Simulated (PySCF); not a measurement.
Isomers of C7H8O, one GFN2-xTB conformer each. Single-point energies are computed at wB97X-D/def2-SVPD (PySCF, gas phase, no added dispersion term), electronic only.

Task: Rank them by wB97X-D/def2-SVPD energy, lowest first (kcal/mol).
A. `CC#CC1=COCC1`
B. `[CH:1]#[C:2][C:3](=[O:4])[CH2:5][CH2:6][CH:7]=[CH2:8]` with C2–C3–C5–C6 177°, C3–C5–C6–C7 179°, C5–C6–C7–C8 118°
C. `[CH:1]#[C:2][C:3](=[O:4])[C@H:5]([CH3:6])[CH:7]=[CH2:8]` with C2–C3–C5–C6 -163°, C3–C5–C7–C8 -102°

Result: A (0.0), B (13.1), C (13.9).

As drawn, the highest has a C=O bond, which the lowest lacks. Neighbours under 2.5 kcal/mol apart (C#CC(=O)CCC=C and C#CC(=O)[C@H](C)C=C) can change places with a better method, another conformer or zero-point energy. GFN2-xTB itself gives, in the same order: 0.0, 30.7, 29.7. Both levels put the same isomer lowest; measured from each level's own lowest isomer, the values differ by up to 17.6 kcal/mol (C#CC(=O)CCC=C: 30.7 against 13.1).

Task: Which frontier levels, dipoles and rotational constants go with these structures?

Result: 
```
             SMILES  HOMO (eV, wB97X-D/def2-SVPD)  LUMO (eV)  dipole (D)       A, B, C (MHz)
       CC#CC1=COCC1                         -7.53       1.66        1.30  7599, 952.8, 860.4
      C#CC(=O)CCC=C                         -9.41      -0.04        2.93  5573, 889.9, 798.7
C#CC(=O)[C@H](C)C=C                         -9.40      -0.14        3.01    2439, 1939, 1231
```

Time and hardware: 3 timed runs behind this (TDDFT wB97X-D/def2-SVPD; inputs of 16 atoms) took 46 s to 2.2 min of wall time each, on one thread of Arm Neoverse V1 (where recorded). Some hosts were shared with other jobs.
